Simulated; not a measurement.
Results at the PBE0-D4/def2-TZVP geometry: size of the dipole moment (B3LYP/def2-TZVPP) 1.73 D; size of the dipole moment (PBE/def2-TZVPP) 1.75 D; HOMO energy (ωB97M-V/def2-TZVPP) -9.98 eV.

Problem. Which molecule gave them?
A. `[F][Al]1[NH]C[S]1`
B. `C#C[SiH2]CCl`
C. `CC(N)C=O`
D. `CB1COC=N1`

Solution. D. The others give `CC(N)C=O`: 3.05, 2.96, -9.60; `[F][Al]1[NH]C[S]1`: 2.28, 2.32, -9.34; `C#C[SiH2]CCl`: 1.44, 1.36, -10.27.

B3LYP here is the variant with VWN-RPA as its local correlation; programs differ in this.

Wall times of runs on species here: PBE0-D4/def2-TZVP vibrational analysis (2 runs), 89 s to 2.7 min each. They ran on 2 to 4 threads of Arm Neoverse V2 or Intel Xeon 6975P-C. Shared hosts; development build.
